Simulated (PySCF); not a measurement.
## XPS shifts beside NMR shieldings

Compound: Cu(acnac)(CO), C₆H₈CuNO₂ (singlet state).
Cartesian coordinates in Å at the PBE0-D3(BJ)/def2-SVP level; atoms count from 1:
```xyz
18
C6H8CuNO2 angstrom
Cu    -0.9488   -2.0239    0.0093
O      0.9388   -1.5310   -0.0060
C      1.3462   -0.3321   -0.0058
C      2.8437   -0.1643   -0.0179
C      0.5369    0.8158    0.0047
C     -0.8744    0.8417    0.0149
C     -1.5509    2.1894    0.0177
N     -1.6386   -0.2323    0.0192
H      3.1615    0.8861   -0.0207
H      3.2684   -0.6714    0.8623
H      3.2546   -0.6726   -0.9039
H      1.0453    1.7798    0.0032
H     -0.8317    3.0172    0.0418
H     -2.2144    2.2791    0.8926
H     -2.1765    2.2997   -0.8827
H     -2.6277    0.0010    0.0254
C     -1.5839   -3.7047    0.0115
O     -2.0049   -4.7605    0.0121
```

Binding energies: delta-SCF UKS SCAN, pcX-2 on the ionised atom (unc-x2c-TZVPall on a metal), pcseg-1 elsewhere, spin-free X2C (PySCF 2.14.0). Shieldings: GIAO B3LYP/pcSseg-1 (pcSseg-2 on Cu), non-relativistic, same geometry.

```tsv
atom	C 1s (eV)
C3	291.73
C4	290.37
C5	289.24
C6	291.45
C7	290.85
```

Problem. What are the absolute isotropic shieldings of these atoms?

Solution. 
```tsv
atom	environment	C 1s (eV)	isotropic shielding (ppm)
C5	carbon bonded to 2 C and H	289.24	80.5
C4	carbon bonded to C and 3 H	290.37	149.9
C7	carbon bonded to C and 3 H	290.85	151.1
C6	carbon bonded to 2 C and N	291.45	4.3
C3	carbon bonded to 2 C and O	291.73	-13.4
```

Problem. Among the listed atoms, is the one with the highest binding energy also the least shielded?

Solution. Yes: C3 has both (291.73 eV, -13.4 ppm).

By binding energy: C5 < C4 < C7 < C6 < C3. By shielding: C3 < C6 < C5 < C4 < C7.

Spin contamination (⟨S²⟩ against 0.75 for a pure doublet) is marked for C 1s of C3 (0.94), which makes this value less certain. Isolated species at its PBE0-D3(BJ)/def2-SVP geometry, gas phase. Metal 2p energies of this one-determinant scheme are less reliable than its 1s energies.

Run times: of two timed runs behind this (inputs of 18 atoms), the shorter needed 93 s of wall time and the longer 4.5 min, on 2 threads of Intel Xeon Platinum 8175M. For example: B3LYP/pcSseg-1 Cu:pcSseg-2 NMR shielding, 93 s. The hosts were shared with other jobs.
